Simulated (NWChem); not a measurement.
System: BH$_{5}$O; SMILES of its parts B.O

NWChem input:

```
start job
memory heap 200 mb stack 900 mb global 1100 mb
geometry units angstroms noautosym nocenter noautoz
  B     -0.014980     0.941345     0.000000
  H     -0.600393     1.226218    -1.028256
  H      1.181736     1.196459     0.000000
  H     -0.600393     1.226218     1.028256
  O     -0.072393    -0.731149     0.000000
  H      0.410377    -1.051118    -0.773939
  H      0.410377    -1.051118     0.773939
end
basis spherical
  * library def2-tzvp
end
dft
  xc xcamb88 1.00 lyp 0.81 vwn_5 0.19 hfexch 1.00
  cam 0.33 cam_alpha 0.19 cam_beta 0.46
  iterations 150
end
property
  efieldgrad
end
task dft property
```

NWChem printed, in part:

```
             Northwest Computational Chemistry Package (NWChem) 7.3.0
             --------------------------------------------------------

                             Geometry "geometry" -> ""
                             -------------------------

 Output coordinates in angstroms (scale by  1.889725989 to convert to a.u.)

  No.       Tag          Charge          X              Y              Z
 ---- ---------------- ---------- -------------- -------------- --------------
    1 B                    5.0000    -0.01498000     0.94134500     0.00000000
    2 H                    1.0000    -0.60039300     1.22621800    -1.02825600
    3 H                    1.0000     1.18173600     1.19645900     0.00000000
    4 H                    1.0000    -0.60039300     1.22621800     1.02825600
    5 O                    8.0000    -0.07239300    -0.73114900     0.00000000
    6 H                    1.0000     0.41037700    -1.05111800    -0.77393900
    7 H                    1.0000     0.41037700    -1.05111800     0.77393900

 Effective nuclear repulsion energy (a.u.)      38.2152610828

                              NWChem Property Module
                              ----------------------

  itol2e modified to match energy
  convergence criterion.

                                 NWChem DFT Module
                                 -----------------

 Summary of "ao basis" -> "ao basis" (spherical)
 ------------------------------------------------------------------------------
       Tag                 Description            Shells   Functions and Types
 ---------------- ------------------------------  ------  ---------------------
 B                         def2-tzvp                11       31   5s3p2d1f
 H                         def2-tzvp                 4        6   3s1p
 O                         def2-tzvp                11       31   5s3p2d1f

  itol2e modified to match energy
  convergence criterion.

            General Information
            -------------------
          SCF calculation type: DFT
          Wavefunction type:  closed shell.
          No. of atoms     :     7
          No. of electrons :    18
           Alpha electrons :     9
            Beta electrons :     9
          Charge           :     0
          Spin multiplicity:     1
          Use of symmetry is: off; symmetry adaption is: off
          Maximum number of iterations: 150
          AO basis - number of functions:    92
                     number of shells:    42
          Convergence on energy requested:  1.00D-07
          Convergence on density requested:  1.00D-05
          Convergence on gradient requested:  5.00D-04

              XC Information
              --------------
                     Hartree-Fock (Exact) Exchange  1.000
                   CAM-Becke88 Exchange Functional  1.000
                      VWN V Correlation Functional  0.190 local
              Lee-Yang-Parr Correlation Functional  0.810

           Range-Separation Parameters
           ---------------------------
           Alpha           :  0.19
           Beta            :  0.46
           Gamma           :  0.33
           Short-Range HF  :     F

             Grid Information
             ----------------
          Grid used for XC integration:  fine
          Radial quadrature: Mura-Knowles
          Angular quadrature: Lebedev.
          Tag              B.-S. Rad. Rad. Pts. Rad. Cut. Ang. Pts.
          ---              ---------- --------- --------- ---------
          B                   0.85       70           9.0       590
          H                   0.35       60          10.0       590
          O                   0.60       70           8.0       590
          Grid pruning is: on
          Number of quadrature shells:   440
          Spatial weights used:  Erf1

      Superposition of Atomic Density Guess
      -------------------------------------

 Sum of atomic energies:        -101.81806610

      Non-variational initial energy
      ------------------------------

 Total energy =    -102.603762
 1-e energy   =    -213.000554
 2-e energy   =      72.181531
 HOMO         =      -0.377432
 LUMO         =       0.025433

   convergence    iter        energy       DeltaE   RMS-Dens  Diis-err
 ---------------- ----- ----------------- --------- --------- ---------
 d= 0,ls=0.0,diis     1   -103.0158131234 -1.41D+02  4.52D-03  3.71D-01
 d= 0,ls=0.0,diis     2   -103.0491654396 -3.34D-02  1.23D-03  3.30D-02
 d= 0,ls=0.0,diis     3   -103.0507243789 -1.56D-03  5.36D-04  1.73D-02
 d= 0,ls=0.0,diis     4   -103.0520571444 -1.33D-03  1.01D-04  8.18D-04
 d= 0,ls=0.0,diis     5   -103.0521246016 -6.75D-05  3.31D-05  7.14D-06
  Resetting Diis
 d= 0,ls=0.0,diis     6   -103.0521259716 -1.37D-06  7.72D-06  1.10D-06
 d= 0,ls=0.0,diis     7   -103.0521261434 -1.72D-07  1.83D-06  8.14D-09
 d= 0,ls=0.0,diis     8   -103.0521261462 -2.81D-09  3.91D-07  1.82D-09

         Total DFT energy =     -103.052126146180
      One electron energy =     -214.777476506688
           Coulomb energy =       87.955334413087
    Exchange-Corr. energy =      -14.445245135358
 Nuclear repulsion energy =       38.215261082780

 Numeric. integr. density =       17.999999441679

                       DFT Final Molecular Orbital Analysis
                       ------------------------------------

 Vector    7  Occ=2.000000D+00  E=-4.628950D-01
              MO Center= -1.1D-01,  5.2D-01, -7.0D-10, r^2= 2.2D+00
   Bfn.  Coefficient  Atom+Function         Bfn.  Coefficient  Atom+Function
  ----- ------------  ---------------      ----- ------------  ---------------
    56      0.287775  5 O  py                59      0.243794  5 O  py
     4     -0.237154  1 B  s                 62      0.194031  5 O  py
     3     -0.178196  1 B  s                  7     -0.154319  1 B  py
    55      0.124011  5 O  px                33     -0.115616  2 H  s
    45     -0.115616  4 H  s                  2      0.107819  1 B  s

 Vector    8  Occ=2.000000D+00  E=-3.602502D-01
              MO Center= -3.5D-01,  1.1D+00, -2.3D-09, r^2= 1.7D+00
   Bfn.  Coefficient  Atom+Function         Bfn.  Coefficient  Atom+Function
  ----- ------------  ---------------      ----- ------------  ---------------
     8      0.305113  1 B  pz                11      0.213675  1 B  pz
    33     -0.208553  2 H  s                 45      0.208553  4 H  s
    34     -0.155367  2 H  s                 46      0.155367  4 H  s
    32     -0.144873  2 H  s                 44      0.144873  4 H  s
    14      0.084678  1 B  pz                57     -0.055884  5 O  pz

 Vector    9  Occ=2.000000D+00  E=-3.524316D-01
              MO Center=  3.3D-01,  1.0D+00,  3.2D-09, r^2= 1.9D+00
   Bfn.  Coefficient  Atom+Function         Bfn.  Coefficient  Atom+Function
  ----- ------------  ---------------      ----- ------------  ---------------
     6      0.293951  1 B  px                39      0.230585  3 H  s
     9      0.215708  1 B  px                40      0.203734  3 H  s
    38      0.166899  3 H  s                 55     -0.129077  5 O  px
    34     -0.112416  2 H  s                 46     -0.112416  4 H  s
    33     -0.111662  2 H  s                 45     -0.111662  4 H  s

 Vector   10  Occ=0.000000D+00  E= 1.345470D-02
              MO Center=  5.4D-01, -9.6D-01,  1.3D-09, r^2= 3.9D+00
   Bfn.  Coefficient  Atom+Function         Bfn.  Coefficient  Atom+Function
  ----- ------------  ---------------      ----- ------------  ---------------
    54      1.120887  5 O  s                 83     -0.741464  6 H  s
    89     -0.741464  7 H  s                  5     -0.347455  1 B  s
     4      0.319222  1 B  s                 13      0.248112  1 B  py
    52      0.195246  5 O  s                 61      0.192669  5 O  px
    40      0.130991  3 H  s                 55      0.118856  5 O  px

 Vector   11  Occ=0.000000D+00  E= 8.276855D-02
              MO Center=  6.4D-01, -8.5D-01, -1.1D-09, r^2= 4.8D+00
   Bfn.  Coefficient  Atom+Function         Bfn.  Coefficient  Atom+Function
  ----- ------------  ---------------      ----- ------------  ---------------
    83      1.246818  6 H  s                 89     -1.246818  7 H  s
    14     -0.770175  1 B  pz                63      0.661578  5 O  pz
    34     -0.545959  2 H  s                 46      0.545959  4 H  s
    57      0.229907  5 O  pz                60      0.131848  5 O  pz
    82      0.113660  6 H  s                 88     -0.113660  7 H  s

[...]

          -----------------------
          Electric field gradient
          -----------------------

 1 a.u. = 0.324123 10**(16) esu/cm**3  ( or statvolts/cm**2 ) = 0.97174 10**(22) v/m**2

 ------------------------------------------------------------
   Atom      X         Y         Z
 ------------------------------------------------------------
    1 B   -0.02831   1.77888   0.00000
 ------------------------------------------------------------

 Electric field gradient in molecular frame (a.u.)
         XX             YY             ZZ             XY             XZ             YZ
 ------------------------------------------------------------------------------------------
        0.195833      -0.408926       0.213093      -0.016369       0.000000      -0.000000

 Principal components (a.u.) and orientation
 of principal axis w.r.t. absolute frame                      Asymmetry parameter eta
 --------------------------------------------------------------------------------------
       -0.409369       0.213093       0.196276                       0.041079

        0.027038       0.000000       0.999634
        0.999634      -0.000000      -0.027038
        0.000000       1.000000      -0.000000

 ------------------------------------------------------------
   Atom      X         Y         Z
 ------------------------------------------------------------
    2 H   -1.13458   2.31722  -1.94312
 ------------------------------------------------------------

 Electric field gradient in molecular frame (a.u.)
         XX             YY             ZZ             XY             XZ             YZ
 ------------------------------------------------------------------------------------------
        0.038635       0.064436      -0.103071       0.029997      -0.116791       0.051440

 Principal components (a.u.) and orientation
 of principal axis w.r.t. absolute frame                      Asymmetry parameter eta
 --------------------------------------------------------------------------------------
       -0.183140       0.104415       0.078725                       0.140274

        0.477612       0.874468       0.084811
       -0.233829       0.033470       0.971701
        0.846883      -0.483928       0.220462

 ------------------------------------------------------------
   Atom      X         Y         Z
 ------------------------------------------------------------
    3 H    2.23316   2.26098   0.00000
 ------------------------------------------------------------

 Electric field gradient in molecular frame (a.u.)
         XX             YY             ZZ             XY             XZ             YZ
 ------------------------------------------------------------------------------------------
       -0.168172       0.065660       0.102512      -0.049821      -0.000000      -0.000000

 Principal components (a.u.) and orientation
 of principal axis w.r.t. absolute frame                      Asymmetry parameter eta
 --------------------------------------------------------------------------------------
       -0.178345       0.102512       0.075832                       0.149599

        0.979785       0.000000      -0.200055
        0.200055      -0.000000       0.979785
        0.000000       1.000000       0.000000

 ------------------------------------------------------------
   Atom      X         Y         Z
 ------------------------------------------------------------
    4 H   -1.13458   2.31722   1.94312
 ------------------------------------------------------------

 Electric field gradient in molecular frame (a.u.)
         XX             YY             ZZ             XY             XZ             YZ
 ------------------------------------------------------------------------------------------
        0.038635       0.064436      -0.103071       0.029997       0.116791      -0.051440

 Principal components (a.u.) and orientation
 of principal axis w.r.t. absolute frame                      Asymmetry parameter eta
 --------------------------------------------------------------------------------------
       -0.183140       0.104415       0.078725                       0.140274

       -0.477612       0.874468       0.084811
        0.233829       0.033470       0.971701
        0.846883       0.483928      -0.220462

 ------------------------------------------------------------
   Atom      X         Y         Z
 ------------------------------------------------------------
    5 O   -0.13680  -1.38167   0.00000
 ------------------------------------------------------------

 Electric field gradient in molecular frame (a.u.)
         XX             YY             ZZ             XY             XZ             YZ
 ------------------------------------------------------------------------------------------
        0.902036       0.362789      -1.264825       0.882342       0.000000      -0.000000

 Principal components (a.u.) and orientation
 of principal axis w.r.t. absolute frame                      Asymmetry parameter eta
 --------------------------------------------------------------------------------------
        1.555031      -1.264825      -0.290206                       0.626752

        0.803815      -0.000000      -0.594879
        0.594879       0.000000       0.803815
        0.000000       1.000000      -0.000000

 ------------------------------------------------------------
   Atom      X         Y         Z
 ------------------------------------------------------------
    6 H    0.77550  -1.98633  -1.46253
 ------------------------------------------------------------

 Electric field gradient in molecular frame (a.u.)
         XX             YY             ZZ             XY             XZ             YZ
 ------------------------------------------------------------------------------------------
        0.071370       0.154975      -0.226345       0.131302       0.265142      -0.172906

 Principal components (a.u.) and orientation
 of principal axis w.r.t. absolute frame                      Asymmetry parameter eta
 --------------------------------------------------------------------------------------
       -0.457537       0.253344       0.204193                       0.107426

       -0.487314       0.703444       0.517388
        0.332409       0.697331      -0.635007
        0.807483       0.137464       0.573650

 ------------------------------------------------------------
   Atom      X         Y         Z
 ------------------------------------------------------------
    7 H    0.77550  -1.98633   1.46253
 ------------------------------------------------------------

 Electric field gradient in molecular frame (a.u.)
         XX             YY             ZZ             XY             XZ             YZ
 ------------------------------------------------------------------------------------------
        0.071370       0.154975      -0.226345       0.131302      -0.265142       0.172906

 Principal components (a.u.) and orientation
 of principal axis w.r.t. absolute frame                      Asymmetry parameter eta
 --------------------------------------------------------------------------------------
       -0.457537       0.253344       0.204193                       0.107426

        0.487314       0.703444       0.517388
       -0.332409       0.697331      -0.635007
        0.807483      -0.137464      -0.573650
```

Level: CAM-B3LYP/def2-TZVP. Structure relaxed at the PBE0/def2-SVP level. NWChem prints the field gradient with the sign opposite to the second derivative of the potential.
